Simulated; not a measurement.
Input (BHLYP/def2-TZVPD):

Input:
```yaml
crystal:
  periodic: [false, false, false]
  atoms:
    - {symbol: P, position_ang: [0.00000000, 0.00000000, 0.00000000]}
basis:
  gaussian:
    orbitals: def2-TZVPD
hamiltonian:
  xc: {name: BHLYP}
total_charge: 1
magnetization: {spin_polarized: true, initial_magnetization: 2}
scf: {lower_state_search: full}
```

End of the output:

```
Functional definition: BHLYP
integrals: 0.00 GiB planned
325 factors; their error is unknown
mean field: 0.09 GiB planned
mean field evaluation 1: about -9275.9453 eV, gradient 5.9e0 eV
mean field evaluation 2: about -9276.0565 eV, gradient 2.1e0 eV
mean field evaluation 4: about -9276.0649 eV, gradient 5.7e-2 eV
mean field evaluation 8: about -9276.1325 eV, gradient 4.3e-4 eV
mean field evaluation 16: about -9275.8828 eV, gradient 7.6e0 eV
mean field evaluation 32: about -9276.1325 eV, gradient 1.1e-1 eV
mean field -9276.13254313 eV, -340.8915833717 hartree, gradient 4.7e-5 eV, S^2 2.005627; 2 other end points of the search recorded, 0 dependent functions left out
reference -9276.13264464 eV, -340.8915871019 hartree; 8, 6 occupied and 35, 37 virtual orbitals, 325 factors
Total energy: -9276.13264464 eV, -340.8915871019 hartree
```
